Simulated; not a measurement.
Input (RI-MP2/def2-TZVPPD):
A basis named .json is the Basis Set Exchange file of that set.

Input:
```yaml
crystal:
  periodic: [false, false, false]
  atoms:
    - {symbol: Hg, position_ang: [0.00000000, 0.00000000, 0.00000000]}
    - {symbol: Br, position_ang: [-0.00000000, -0.00000000, -2.42372149]}
    - {symbol: Br, position_ang: [0.00000000, 0.00000000, 2.42372149]}
basis:
  gaussian:
    orbitals: def2-TZVPPD.json
    fitting: {mean_field: def2-universal-jkfit, correlation: def2-TZVPPD-RIFIT.json}
total_charge: 1
magnetization: {spin_polarized: true, initial_magnetization: 1}
correlation: {method: mp2, electrons: outside_noble_gas}
```

Output:

```
Functional definition: HF
integrals: 0.19 GiB planned
779 factors; integrals over basis functions are off by at most 2.9e-1 eV
543 factors; integrals over basis functions are off by at most 1.2e2 eV
mean field: 1.02 GiB planned
mean field evaluation 1: about -144138.9614 eV, gradient 1.6e1 eV
mean field evaluation 2: about -144140.0493 eV, gradient 1.2e1 eV
mean field evaluation 4: about -144140.5161 eV, gradient 6.2e-1 eV
mean field evaluation 8: about -144140.5251 eV, gradient 3.6e-2 eV
mean field evaluation 16: about -144140.5251 eV, gradient 9.7e-5 eV
mean field evaluation 32: about -144141.2020 eV, gradient 6.6e-2 eV
mean field evaluation 64: about -144140.4954 eV, gradient 1.1e0 eV
mean field evaluation 96: about -144140.2065 eV, gradient 1.3e0 eV
mean field evaluation 128: about -144141.2022 eV, gradient 2.6e-6 eV
mean field -144141.20216929 eV, -5297.0914773056 hartree, gradient 2.6e-6 eV, S^2 0.760102; 16 other end points of the search recorded, 0 dependent functions left out
32 core orbitals not correlated
reference -144141.20216929 eV, -5297.0914773056 hartree; 13, 12 occupied and 131, 132 virtual orbitals, 543 factors
second order -19.28526639 eV of doubles, -0.00000000 eV of singles
Total energy: -144160.48743568 eV, -5297.8001977733 hartree
```

The spin state was set by rule; other spins were not relaxed.
